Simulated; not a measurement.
`C#C[CH](O)[GeH3]`, relaxed with RKS PBE0-D4/def2-TZVP from a PBE-D4/def2-SVP geometry. The force threshold is 0.005 eV/Å; the program also tests the step.

The species carries charge 0 and has multiplicity 1.

Start:

```xyz
11

C    -1.789    1.669   -0.053
C    -1.186    0.610   -0.178
C    -0.385   -0.596   -0.340
O     0.027   -0.848   -1.683
Ge    1.237   -0.504    0.856
H    -2.342    2.592    0.058
H    -0.970   -1.486   -0.023
H     0.420   -0.018   -2.016
H     2.131    0.631    0.290
H     0.864   -0.199    2.332
H     1.994   -1.853    0.757
```

Task: By how much does the energy fall, and how many steps does the optimiser take? (Estimate.)

Result: The calculation gave: 5.57 kJ/mol, in 10 steps, 1 of them rejected.

Task: Which bonds change most? (An estimate is asked.)

Result: The calculation gave: C1–C2 from 1.225 to 1.202 Å; C3–Ge5 from 2.017 to 1.999 Å; C3–H7 from 1.111 to 1.093 Å; C1–H6 from 1.081 to 1.064 Å.

Task: Give the relaxed structure. (Estimate.)

Result: The calculation gave: 
```xyz
11

C    -1.755    1.648   -0.053
C    -1.159    0.612   -0.182
C    -0.368   -0.591   -0.334
O     0.017   -0.846   -1.675
Ge    1.237   -0.495    0.854
H    -2.301    2.555    0.060
H    -0.954   -1.458   -0.018
H     0.348   -0.025   -2.050
H     2.124    0.645    0.327
H     0.821   -0.214    2.306
H     1.991   -1.831    0.764
```

Wall-clock time of a run on this molecule (11 atoms): PBE0-D4/def2-TZVP relaxation, 44 s. It ran on 4 threads of Arm Neoverse V1. The host was shared, and the program was a development build.
